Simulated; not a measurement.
Reactions of B$_{2}$H$_{5}$NO, SMILES `BB(N)O`.

Calculated with an electronic-structure code (gas phase, PBE0-D4/def2-TZVP geometries, no zero-point term in ΔE). CCSD(T)/CBS is the MP2 limit (def2-TZVPP, def2-QZVPP) plus CCSD(T) − MP2 in def2-TZVPP, frozen cores. This one scheme is used for every species, atoms too. Functionals use def2-TZVPP. Open shells (•) are unrestricted, without spin–orbit coupling. Spin–orbit coupling would lower the free atoms: a little for B, O. Each species was taken in one conformer, which may not be the lowest.

```tsv
reaction	CCSD(T)/CBS(def2) (eV)
`BB(N)O` → 2 B• + 5 H• + N• + O•	34.95
`BB(N)O` + `CC1(O)C=N1` → `BC1(C)C=N1` + `NB(O)O`	-2.17
`BB(N)O` + `CBCCO` → `BCCBC` + `NB(O)O`	?
`BB(N)O` + CH₃OH → `COB(N)O` + BH₃	-1.47
`BB(N)O` + `CC(C)C` → `BBN` + `CC(C)CO`	?
`BB(N)O` + H₂ → `BBO` + NH₃	0.89
```

Task: Fill in the missing values. (Estimate.)

Result: The calculation gave: `BB(N)O` + `CBCCO` → `BCCBC` + `NB(O)O`: -2.31 eV; `BB(N)O` + `CC(C)C` → `BBN` + `CC(C)CO`: +1.97 eV.

Largest T1 diagnostic: 0.014, for B•.

Wall times of runs on species here: PBE0-D4/def2-TZVP vibrational analysis (14 runs), 0.15 s to 3.6 min each. They ran on 2 to 4 threads of various AMD EPYC, Arm Neoverse and Intel Xeon processors (where recorded). Some shared hosts; development build.
